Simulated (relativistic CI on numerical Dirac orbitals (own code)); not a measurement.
Rf¹⁰¹⁺: sensitivity of the levels to the model

Base calculation: Dirac-Coulomb-Breit CI, orbitals from a KLI potential per configuration, a model potential for QED, unscaled Slater integrals.

CI space (outside the closed core 1s2): 2s, 2p, 3s, 3p, 3d, 4s, 4p, 4d, 4f, 5s, 5p, 5d, 5f, 5g. Levels of other configurations are missing.

The lowest level and the first level of each name with at least 55 % of one term (blank where a level has no safe partner in the second run):

```csv
Level,Base (eV),Shift (eV)
2s 2S_1/2,0.0,0.0
2p 2P°_1/2,332.3,+1.0
2p 2P°_3/2,8125.7,+0.6
3s 2S_1/2,25914.9,-0.6
3p 2P°_1/2,25995.2,-0.4
3p 2P°_3/2,28327.4,-0.4
3d 2D_3/2,28334.9,-0.8
3d 2D_5/2,28871.5,-0.8
4s 2S_1/2,34586.3,-0.7
4p 2P°_1/2,34617.0,-0.6
4p 2P°_3/2,35584.5,-0.7
4d 2D_3/2,35588.0,-0.8
4f 2F°_5/2,35816.7,-0.9
4d 2D_5/2,35817.1,-0.8
4f 2F°_7/2,35923.8,-0.9
5s 2S_1/2,38446.4,-0.8
5p 2P°_1/2,38461.3,-0.7
5p 2P°_3/2,38948.4,-0.8
5d 2D_3/2,38950.3,-0.9
5f 2F°_5/2,39067.5,-0.9
5d 2D_5/2,39067.7,-0.8
5g 2G_7/2,39122.6,-0.9
```

At this charge energies of transitions that change n are usually good to better than 1 %, and those within a shell (Δn = 0) to a few per cent.

Problem. One thing was changed in a second run, which moved the levels as shown. Which?
A. one mean potential for all configurations
B. non-relativistic limit
C. QED terms removed
D. configuration mixing switched off
E. Breit term removed

Solution. A. One mean potential for all configurations. One potential for all configurations removes the relaxation of the orbitals, which moves whole configurations and changes the integrals a little.

Time and hardware: of two timed runs behind this, the shorter needed 0.92 s of wall time and the longer 1 s, on one thread (processor not recorded).
